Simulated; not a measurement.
Results of a calculation; reference values are marked as such.
Problem. The bohrium ion Bh11+ is in [Hg] 5f13 6p3. Level of theory: scalar-relativistic Kohn-Sham, PBE, spin-polarised, spherical densities, finite nucleus; Fermi nuclear charge, rms radius of each element as measured or else 0.836 A^(1/3) + 0.57 fm (a radial shooting solver on a logarithmic mesh with Libxc functionals). Open shells are filled with parallel spins first. One electron is removed from 6s, 6p, 5d, 5f in turn, with full relaxation. Which removal costs least, and what does each cost?

Solution. 6p 211.35 eV; 5f 217.61 eV; 6s 270.53 eV; 5d 391.75 eV. The 6p electron leaves first.

Run times: 5 timed runs behind this took 0.41 to 0.44 s of wall time each (median 0.42 s), on one thread (processor not recorded).
